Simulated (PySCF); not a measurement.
Compound: In(PH3)Et3, C6H18InP.
SMILES: `C[CH2][In](<-[PH3])([CH2]C)[CH2]C`

The closed-shell ground state was solved at several levels (PySCF, density fitting, gas phase). One conformer (not necessarily the lowest) at the PBE0-D3(BJ)/def2-SVP geometry, without solvent, vibrations or thermal averaging. Atoms past krypton carry effective core potentials; spin–orbit coupling is left out.

| level | basis functions | total energy (Eh) | HOMO (eV) | LUMO (eV) | gap (eV) | dipole (D) |
| --- | --- | --- | --- | --- | --- | --- |
| B3LYP/def2-SVPD | 320 | -770.7494 | -5.97 | -0.41 | 5.56 | 2.35 |
| PBE0/pcSseg-1 (def2-TZVP on In) | 266 | -770.4469 | -6.12 | 0.04 | 6.16 | 2.56 |

Estimate the row for wB97X-D/pcSseg-1 (def2-TZVP on In), a basis of 266 functions; the other rows only guide the guess.

Total energy -770.8665 Eh, HOMO -7.91 eV, LUMO 1.65 eV, gap 9.56 eV, dipole 2.57 D.

Over all these levels, which gives the widest orbital gap and which the narrowest?

wB97X-D/pcSseg-1 (def2-TZVP on In) (range-separated hybrid) has the widest, 9.56 eV, and B3LYP/def2-SVPD (global hybrid, 20 % exact exchange) the narrowest, 5.56 eV. Functional and basis both differ between the two, so the spread mixes both effects.

How far do the dipole and the HOMO energy spread over the levels?

The dipole runs from 2.35 to 2.57 D (mean 2.49 D) and the HOMO from -7.91 to -5.97 eV.

The pairwise dispersion term of wB97X-D wasn't added to the energies; at a given geometry it leaves orbitals and properties as they are.

Wall times with 26 atoms in the input: PBE0/pcSseg-1 In:def2-TZVP NMR shielding, 1.7 min; wB97X-D/pcSseg-1 In:def2-TZVP NMR shielding, 1.8 min; TDDFT B3LYP/def2-SVPD, 2.9 min. They ran on one thread of Arm Neoverse V1. The times give a sense of scale, and aren't a controlled comparison. The hosts were shared with other jobs.
